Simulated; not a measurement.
Task: Species: Po28+. Configuration: [Kr] 4d10 4f10. All-electron calculation, Dirac Kohn-Sham, relativistic LDA (MacDonald-Vosko exchange, VWN5 correlation), spin-unpolarised, spherical densities, finite nucleus; open shells fill j = l - 1/2 first; Fermi nuclear charge, rms radius 5.5628 fm. Program: a radial shooting solver on a logarithmic mesh with Libxc functionals. Some entries of the table are withheld. Estimate them.

| orbital | occ. | eigenvalue (hartree) | r(max) (bohr) |
|---|---|---|---|
| 1s1/2 | 2 | (1) | 0.009533 |
| 2s1/2 | 2 | -644.5634 | 0.05574 |
| 2p1/2 | 2 | -621.5702 | 0.04058 |
| 2p3/2 | 4 | -532.5526 | 0.04849 |
| 3s1/2 | 2 | -180.1756 | 0.1566 |
| 3p1/2 | 2 | -169.6589 | 0.1456 |
| 3p3/2 | 4 | -149.5549 | 0.1615 |
| 3d3/2 | 4 | -132.2198 | 0.1249 |
| 3d5/2 | 6 | -127.9411 | 0.1292 |
| 4s1/2 | 2 | -64.36902 | 0.3475 |
| 4p1/2 | 2 | -59.72504 | (2) |
| 4p3/2 | 4 | -54.40598 | (3) |
| 4d3/2 | 4 | -46.80380 | 0.3616 |
| 4d5/2 | 6 | -45.76286 | 0.3704 |
| 4f5/2 | 6 | (4) | 0.3156 |
| 4f7/2 | 4 | (5) | 0.3192 |

Result: 
(1) 1s1/2 eigenvalue (hartree): -3425.840
(2) 4p1/2 r(max) (bohr): 0.3437
(3) 4p3/2 r(max) (bohr): 0.3740
(4) 4f5/2 eigenvalue (hartree): -35.90897
(5) 4f7/2 eigenvalue (hartree): -35.63876

Time and hardware: the calculation behind this needed 0.11 s of wall time on one thread (processor not recorded).
